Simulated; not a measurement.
Calculated with an electronic-structure code (gas phase, PBE0-D4/def2-TZVP geometries, no zero-point term in ΔE). CCSD(T)/CBS is the MP2 limit (def2-TZVPP, def2-QZVPP) plus CCSD(T) − MP2 in def2-TZVPP, frozen cores. This one scheme is used for every species. DFT in def2-TZVPP. B3LYP here is the variant with VWN-RPA as its local correlation; programs differ in this. HSE06 is defined as in plane-wave codes. Triplets are unrestricted, without spin–orbit coupling. One conformer a species, not always the lowest.

Consider the formal loss of a carbene: `OBCB[SiH3]` → `[CH2]` (triplet) + `OBB[SiH3]`.

```json
{"level": "PBE-D4", "ΔE (kJ/mol)": "523.0", "difference from CCSD(T)/CBS": "3.8"}
{"level": "revPBE-D4", "ΔE (kJ/mol)": "508.7", "difference from CCSD(T)/CBS": "-10.5"}
{"level": "r2SCAN-D4", "ΔE (kJ/mol)": "498.0", "difference from CCSD(T)/CBS": "-21.2"}
{"level": "B97M-V", "ΔE (kJ/mol)": "517.2", "difference from CCSD(T)/CBS": "-2.0"}
{"level": "PBE0-D4", "ΔE (kJ/mol)": "515.5", "difference from CCSD(T)/CBS": "-3.7"}
{"level": "r2SCANh-D4", "ΔE (kJ/mol)": "496.7", "difference from CCSD(T)/CBS": "-22.5"}
{"level": "r2SCAN0-D4", "ΔE (kJ/mol)": "494.9", "difference from CCSD(T)/CBS": "-24.3"}
{"level": "HSE06-D4", "ΔE (kJ/mol)": "515.8", "difference from CCSD(T)/CBS": "-3.4"}
{"level": "BHLYP-D4", "ΔE (kJ/mol)": "498.0", "difference from CCSD(T)/CBS": "-21.2"}
{"level": "CAM-B3LYP-D4", "ΔE (kJ/mol)": "515.1", "difference from CCSD(T)/CBS": "-4.1"}
{"level": "ωB97X-V", "ΔE (kJ/mol)": "526.7", "difference from CCSD(T)/CBS": "7.5"}
{"level": "ωB97M-V", "ΔE (kJ/mol)": "524.8", "difference from CCSD(T)/CBS": "5.6"}
{"level": "B2PLYP", "ΔE (kJ/mol)": "508.8", "difference from CCSD(T)/CBS": "-10.4"}
{"level": "PBE-QIDH", "ΔE (kJ/mol)": "517.5", "difference from CCSD(T)/CBS": "-1.7"}
{"level": "PBE", "ΔE (kJ/mol)": "515.9", "difference from CCSD(T)/CBS": "-3.3"}
{"level": "revPBE", "ΔE (kJ/mol)": "487.9", "difference from CCSD(T)/CBS": "-31.3"}
{"level": "BLYP", "ΔE (kJ/mol)": "492.4", "difference from CCSD(T)/CBS": "-26.8"}
{"level": "r2SCAN", "ΔE (kJ/mol)": "496.0", "difference from CCSD(T)/CBS": "-23.2"}
{"level": "PBE0", "ΔE (kJ/mol)": "509.4", "difference from CCSD(T)/CBS": "-9.8"}
{"level": "B3LYP", "ΔE (kJ/mol)": "497.8", "difference from CCSD(T)/CBS": "-21.4"}
{"level": "r2SCANh", "ΔE (kJ/mol)": "494.6", "difference from CCSD(T)/CBS": "-24.6"}
{"level": "r2SCAN0", "ΔE (kJ/mol)": "492.6", "difference from CCSD(T)/CBS": "-26.6"}
{"level": "HSE06", "ΔE (kJ/mol)": "510.1", "difference from CCSD(T)/CBS": "-9.1"}
{"level": "BHLYP", "ΔE (kJ/mol)": "489.8", "difference from CCSD(T)/CBS": "-29.4"}
{"level": "CAM-B3LYP", "ΔE (kJ/mol)": "508.9", "difference from CCSD(T)/CBS": "-10.3"}
{"level": "LC-ωPBE", "ΔE (kJ/mol)": "506.5", "difference from CCSD(T)/CBS": "-12.7"}
{"level": "RPA@PBE/def2-TZVPP", "ΔE (kJ/mol)": "499.3", "difference from CCSD(T)/CBS": "-19.9"}
{"level": "HF/def2-SVP", "ΔE (kJ/mol)": "374.7", "difference from CCSD(T)/CBS": "-144.5"}
{"level": "MP2/def2-SVP", "ΔE (kJ/mol)": "520.1", "difference from CCSD(T)/CBS": "0.9"}
{"level": "CCSD/def2-SVP", "ΔE (kJ/mol)": "494.1", "difference from CCSD(T)/CBS": "-25.1"}
{"level": "CCSD(T)/def2-SVP", "ΔE (kJ/mol)": "504.0", "difference from CCSD(T)/CBS": "-15.2"}
{"level": "SCS-MP2/def2-TZVPP", "ΔE (kJ/mol)": "522.7", "difference from CCSD(T)/CBS": "3.5"}
{"level": "CCSD/def2-TZVPP", "ΔE (kJ/mol)": "495.3", "difference from CCSD(T)/CBS": "-23.9"}
{"level": "CCSD(T)/def2-TZVPP", "ΔE (kJ/mol)": "508.2", "difference from CCSD(T)/CBS": "-11.0"}
{"level": "HF/def2-QZVPP", "ΔE (kJ/mol)": "364.4", "difference from CCSD(T)/CBS": "-154.8"}
{"level": "MP2/def2-QZVPP", "ΔE (kJ/mol)": "533.9", "difference from CCSD(T)/CBS": "14.7"}
{"level": "SCS-MP2/def2-QZVPP", "ΔE (kJ/mol)": "530.4", "difference from CCSD(T)/CBS": "11.2"}
{"level": "HF/CBS(def2)", "ΔE (kJ/mol)": "364.5", "difference from CCSD(T)/CBS": "-154.7"}
{"level": "MP2/CBS(def2)", "ΔE (kJ/mol)": "538.5", "difference from CCSD(T)/CBS": "19.3"}
{"level": "CCSD/CBS(def2)", "ΔE (kJ/mol)": "506.3", "difference from CCSD(T)/CBS": "-12.9"}
{"level": "CCSD(T)/CBS", "ΔE (kJ/mol)": "519.2", "difference from CCSD(T)/CBS": "0"}
```

Largest T1 diagnostic among the species: 0.014.

At CCSD(T), def2-SVP lies −15.2 kJ/mol from the extrapolated value and def2-TZVPP −11.0 kJ/mol. Leaving LDA and LC-ωPBE aside and taking each functional with its dispersion term where it has one, the values spread over 31.8 kJ/mol, from r2SCAN0-D4 to ωB97X-V. LDA lies +79.9 kJ/mol from PBE without D4.

CCSD(T)/CBS has its own doubt, a few kJ/mol and more with outer-core shells, so smaller differences from it don't rank the levels.

Wall times of runs on species here (3 to 13 atoms): revPBE-D4/def2-TZVPP single point (3 runs), 0.46 to 2.4 s each on 2 to 4 threads; BHLYP-D4/def2-TZVPP single point (3 runs), 0.41 to 3.7 s each on 2 to 4 threads; B3LYP-D4/def2-TZVPP single point (3 runs), 0.66 to 5 s each on 2 to 4 threads; CCSD(T)/def2-QZVPP single point, 5.5 s on 2 threads; wB97M-V/def2-TZVPP single point (3 runs), 1.6 to 14 s each on 2 to 4 threads; PBE0-D4/def2-TZVP vibrational analysis (3 runs), 1.9 s to 2.9 min each on 2 to 4 threads. They ran on AMD EPYC 7R13 or Arm Neoverse V1. The hosts were shared, and the program was a development build.
